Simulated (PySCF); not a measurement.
Field gradients from PBE0/pcSseg-1 densities (PySCF, non-relativistic) at GFN2-xTB geometries, isolated species, one conformer each; χzz is the principal value of largest magnitude, with Q(14N) = 0.02044 b, Q(17O) = −0.0256 b, Q(35Cl) = −0.0817 b. GFN2-xTB bond lengths can be off by several hundredths of an ångström, more for odd bonds, and the gradients follow them. With so small a basis the couplings can be 20 % off.

Q: These 14N couplings (χzz in MHz, η) are listed in rising order: (-5.649, 0.02); (-5.382, 0.38); (-4.546, 0.25); (-3.693, 0.40); (-3.342, 0.60); (-2.940, 0.48). Assign them to: N5 (nitrogen bridging silicon atoms) in `[CH3:1][NH:2][Si@@H:3]([OH:4])[NH:5][SiH:6]([NH2:7])[NH2:8]`; the cyano nitrogen of `N#C[SiH2]C1(F)C(F)=C1F`; N4 (silicon-bound nitrogen) in `[CH3:1][O:2][Si@:3]([NH2:4])([C:5]#[N:6])[SiH2:7][C:8]#[N:9]`; the silicon-bound nitrogen of `CN([SiH3])C[SiH2]OC=O`; the nitrogen bridging silicon atoms of `C=C[C@@H]1C[C@H]1[Si@@H](P)N[SiH3]`; the amide nitrogen of `COCC(=O)N[SiH2][SiH3]`.

A: -5.649 MHz, η 0.02: the cyano nitrogen of `N#C[SiH2]C1(F)C(F)=C1F`; -5.382 MHz, η 0.38: the silicon-bound nitrogen of `CN([SiH3])C[SiH2]OC=O`; -4.546 MHz, η 0.25: N4 (silicon-bound nitrogen) in `[CH3:1][O:2][Si@:3]([NH2:4])([C:5]#[N:6])[SiH2:7][C:8]#[N:9]`; -3.693 MHz, η 0.40: the nitrogen bridging silicon atoms of `C=C[C@@H]1C[C@H]1[Si@@H](P)N[SiH3]`; -3.342 MHz, η 0.60: N5 (nitrogen bridging silicon atoms) in `[CH3:1][NH:2][Si@@H:3]([OH:4])[NH:5][SiH:6]([NH2:7])[NH2:8]`; -2.940 MHz, η 0.48: the amide nitrogen of `COCC(=O)N[SiH2][SiH3]`.

Q: These 17O couplings (χzz in MHz, η) are listed in rising order: (-10.30, 0.33); (-9.715, 0.05); (-9.017, 0.52); (-8.569, 0.07); (-8.007, 0.23); (12.30, 0.56). Assign them to: O1 (carbonyl oxygen) in `[O:1]=[C:2]1[SiH2:3][O:4][SiH2:5][C@@H:6]1[CH2:7][Cl:8]`; the silyl ether oxygen of `C=C[Si@@H](CCl)C(=C)O[SiH3]`; the silanol oxygen of `CN[Si@@H](O)N[SiH](N)N`; the silyl ether oxygen of `CO[Si@](N)(C#N)[SiH2]C#N`; O9 (furan-type oxygen) in `[O:1]=[C:2]([Cl:3])[c:4]1[cH:5][c:6]([SiH3:7])[cH:8][o:9]1`; O6 (oxygen singly bound to a carbonyl carbon) in `[CH3:1][N:2]([SiH3:3])[CH2:4][SiH2:5][O:6][CH:7]=[O:8]`.

A: -10.30 MHz, η 0.33: the silyl ether oxygen of `CO[Si@](N)(C#N)[SiH2]C#N`; -9.715 MHz, η 0.05: the silyl ether oxygen of `C=C[Si@@H](CCl)C(=C)O[SiH3]`; -9.017 MHz, η 0.52: the silanol oxygen of `CN[Si@@H](O)N[SiH](N)N`; -8.569 MHz, η 0.07: O9 (furan-type oxygen) in `[O:1]=[C:2]([Cl:3])[c:4]1[cH:5][c:6]([SiH3:7])[cH:8][o:9]1`; -8.007 MHz, η 0.23: O6 (oxygen singly bound to a carbonyl carbon) in `[CH3:1][N:2]([SiH3:3])[CH2:4][SiH2:5][O:6][CH:7]=[O:8]`; 12.30 MHz, η 0.56: O1 (carbonyl oxygen) in `[O:1]=[C:2]1[SiH2:3][O:4][SiH2:5][C@@H:6]1[CH2:7][Cl:8]`.

Q: These 35Cl couplings (χzz in MHz, η) are listed in rising order: (-79.09, 0.06); (-73.14, 0.06); (-63.37, 0.35); (-37.65, 0.15). Assign them to: the chlorine bonded to C of `O=C(Cl)/C=C/C(=O)Cl`; the aryl chlorine of `CCc1csc(Cl)p1`; the alkyl chlorine of `O=C1[SiH2]O[SiH2][C@@H]1CCl`; the silicon-bound chlorine of `C=C1CO[Si@@]1(Cl)O[SiH3]`.

A: -79.09 MHz, η 0.06: the aryl chlorine of `CCc1csc(Cl)p1`; -73.14 MHz, η 0.06: the alkyl chlorine of `O=C1[SiH2]O[SiH2][C@@H]1CCl`; -63.37 MHz, η 0.35: the chlorine bonded to C of `O=C(Cl)/C=C/C(=O)Cl`; -37.65 MHz, η 0.15: the silicon-bound chlorine of `C=C1CO[Si@@]1(Cl)O[SiH3]`.

All sites together:

```
nucleus                                                                                                     site  Vzz (au)     η  χzz (MHz)
    14N      N5 (nitrogen bridging silicon atoms) in [CH3:1][NH:2][Si@@H:3]([OH:4])[NH:5][SiH:6]([NH2:7])[NH2:8]    -0.696  0.60     -3.342
    14N                                                             the cyano nitrogen of N#C[SiH2]C1(F)C(F)=C1F    -1.176  0.02     -5.649
    14N              N4 (silicon-bound nitrogen) in [CH3:1][O:2][Si@:3]([NH2:4])([C:5]#[N:6])[SiH2:7][C:8]#[N:9]    -0.947  0.25     -4.546
    14N                                                      the silicon-bound nitrogen of CN([SiH3])C[SiH2]OC=O    -1.121  0.38     -5.382
    14N                                the nitrogen bridging silicon atoms of C=C[C@@H]1C[C@H]1[Si@@H](P)N[SiH3]    -0.769  0.40     -3.693
    14N                                                              the amide nitrogen of COCC(=O)N[SiH2][SiH3]    -0.612  0.48     -2.940
    17O                          O1 (carbonyl oxygen) in [O:1]=[C:2]1[SiH2:3][O:4][SiH2:5][C@@H:6]1[CH2:7][Cl:8]    -2.046  0.56      12.30
    17O                                                    the silyl ether oxygen of C=C[Si@@H](CCl)C(=C)O[SiH3]     1.615  0.05     -9.715
    17O                                                             the silanol oxygen of CN[Si@@H](O)N[SiH](N)N     1.499  0.52     -9.017
    17O                                                       the silyl ether oxygen of CO[Si@](N)(C#N)[SiH2]C#N     1.713  0.33     -10.30
    17O                     O9 (furan-type oxygen) in [O:1]=[C:2]([Cl:3])[c:4]1[cH:5][c:6]([SiH3:7])[cH:8][o:9]1     1.425  0.07     -8.569
    17O  O6 (oxygen singly bound to a carbonyl carbon) in [CH3:1][N:2]([SiH3:3])[CH2:4][SiH2:5][O:6][CH:7]=[O:8]     1.331  0.23     -8.007
   35Cl                                                          the chlorine bonded to C of O=C(Cl)/C=C/C(=O)Cl     3.301  0.35     -63.37
   35Cl                                                                       the aryl chlorine of CCc1csc(Cl)p1     4.120  0.06     -79.09
   35Cl                                                        the alkyl chlorine of O=C1[SiH2]O[SiH2][C@@H]1CCl     3.810  0.06     -73.14
   35Cl                                                   the silicon-bound chlorine of C=C1CO[Si@@]1(Cl)O[SiH3]     1.961  0.15     -37.65
```

Cost: 12 timed runs behind this (PBE0/pcSseg-1 NMR shielding; inputs of 10 to 23 atoms) took 22 s to 1.8 min of wall time each (median 56 s), on one thread of various AMD EPYC, Arm Neoverse and Intel Xeon processors (where recorded). Some hosts were shared with other jobs, which can slow a run.
